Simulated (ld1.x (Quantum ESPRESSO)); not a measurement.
**At (Z = 85): excitation energies, all-electron against ultrasoft**

```json
{
 "Element": "At (Z = 85)",
 "Generator": "ld1.x (Quantum ESPRESSO) 7.5",
 "Type": "ultrasoft",
 "Functional": "PBE",
 "Relativity": "scalar-relativistic",
 "Frozen core": "[Xe] 4f14 5d10",
 "Valence charge": "7",
 "Reference configuration": "6s2 6p4.5 (charge +0.5)",
 "Partial waves": "6s (bound): rcut 1.55, rcutus 1.65 bohr; 6s channel at -0.9 Ry: rcut 1.55, rcutus 1.65 bohr; 6p (bound): rcut 2.25, rcutus 3.48 bohr; 6p channel at 0.2 Ry: rcut 2.25, rcutus 3.48 bohr; 6d channel at 0.3 Ry: rc 1.95 bohr",
 "Local potential": "the d channel",
 "Core correction": "none",
 "Augmentation charge": "built from norm-conserving waves at rcut, not smoothed further"
}
```

Energies are relative to the spin-unpolarised reference configuration 6s2 6p4.5; without spin polarisation the order of configurations can differ from experiment.

Its overlap operator is not positive definite in a basis up to 400 Ry (lowest eigenvalue s -70.17, p -1.67), so the file is unfit for use: the generalised eigenproblem breaks down once the basis is large enough, and its test numbers describe a broken file.

```csv
valence configuration,charge,ΔE all-electron (eV),error AE − PS (meV)
6s2 6p5,0,-4.267,+1.6
6s2 6p4,+1,6.218,-3.9
6s2 6p3,+2,24.920,-21
6s2 6p5.3,-0.3,-5.942,+1.7
6s1 6p6,0,8.598,+8.1
6s1 6p5,+1,19.757,+0.8
6s2 6p2,+3,52.547,-53
```

Levels in the configuration 6s1 6p6:

| level | all-electron (eV) | pseudo (eV) |
| --- | --- | --- |
| 6s | -20.314 | -20.295 |
| 6p | -7.289 | -7.289 |

The ghost test of this file was not conclusive.

Cost: the run behind this took 1.4 s on one thread (processor not recorded).
